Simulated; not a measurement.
Task: These are the eigenvalues of the occupied orbitals of an atom or ion with whole-number occupations (eV). Method: Dirac Kohn-Sham, Wu-Cohen GGA, spin-unpolarised, spherical densities, point nucleus; computed with a radial shooting solver on a logarithmic mesh with Libxc functionals.

1s1/2: -122127.9
2s1/2: -23020.40
2p1/2: -22208.98
2p3/2: -17943.64
3s1/2: -5874.769
3p1/2: -5506.981
3p3/2: -4518.533
3d3/2: -3943.107
3d5/2: -3745.161
4s1/2: -1539.330
4p1/2: -1372.784
4p3/2: -1112.228
4d3/2: -849.1770
4d5/2: -801.6340
4f5/2: -455.5350
4f7/2: -442.9135
5s1/2: -369.5898
5p1/2: -303.9043
5p3/2: -240.4498
5d3/2: -144.5628
5d5/2: -135.0913
6s1/2: -80.0558
6p1/2: -60.3384
6p3/2: -49.1468
5f5/2: -34.0328
5f7/2: -32.8333
7s1/2: -24.4084

Which element is it, and in what charge state? The configuration may be excited. Open shells, if any, are shared by 2j + 1.

Result: Z = 94, plutonium, charge +3: Pu3+ in [Xe] 4f14 5d10 5f5 6s1 6p6 7s1. The list shows which subshells hold electrons but not how many an open one holds; the 1s level, -4488.1 hartree, gives Z - s = 94.7 by -(Z - s)^2/2, which with screening and relativity narrows Z to a few neighbours, and the depths of the outer levels then fix element, charge and occupations together.

The run behind this took 0.44 s on one thread (processor not recorded).
